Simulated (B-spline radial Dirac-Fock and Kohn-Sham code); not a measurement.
## 7s photoionisation of Cf near threshold

System: atomic californium, configuration [Rn] 5f10 7s2. The computed 7s threshold is 5.19 eV; without correlation, outer thresholds are uncertain by 1 to 2 eV. With an open shell the threshold is an average over the terms of the final ion.

Level of theory: the independent-particle Dirac-Slater model, thresholds from Dirac-Fock; a radial finite-basis atomic code. Interchannel coupling and autoionising resonances are not included, so magnitudes near threshold are approximate.

| kinetic energy (eV) | σ (Mb) | β |
| --- | --- | --- |
| 1.5 | 10.9 | 1.69 |
| 1.9 | 9.67 | 1.68 |
| 2.3 | 8.36 | 1.65 |
| 2.9 | 7.01 | 1.62 |
| 3.7 | 5.67 | 1.58 |
| 4.6 | 4.40 | 1.53 |
| 5.7 | 3.25 | 1.46 |
| 7.2 | 2.27 | 1.36 |
| 9.0 | 1.50 | 1.22 |
| 11.2 | 0.927 | 1.01 |
| 14.0 | 0.541 | 0.73 |
| 17.5 | 0.303 | 0.35 |
| 21.9 | 0.169 | -0.12 |
| 27.4 | 0.0947 | -0.58 |
| 34.2 | 0.0580 | -0.81 |
| 42.8 | 0.0378 | -0.82 |
| 53.5 | 0.0251 | -0.75 |
| 66.9 | 0.0167 | -0.69 |
| 83.7 | 0.0113 | -0.65 |
| 104.7 | 0.00798 | -0.56 |
| 130.9 | 0.00606 | -0.33 |
| 163.6 | 0.00486 | 0.04 |
| 204.6 | 0.00377 | 0.37 |
| 255.8 | 0.00264 | 0.52 |
| 319.9 | 0.00190 | 0.63 |
| 400.0 | 0.00154 | 0.87 |

The cross section shows no minimum in this range. It is largest at the lowest energy, 10.9 Mb. β ranges from -0.82 (at 42.8 eV) to 1.69.
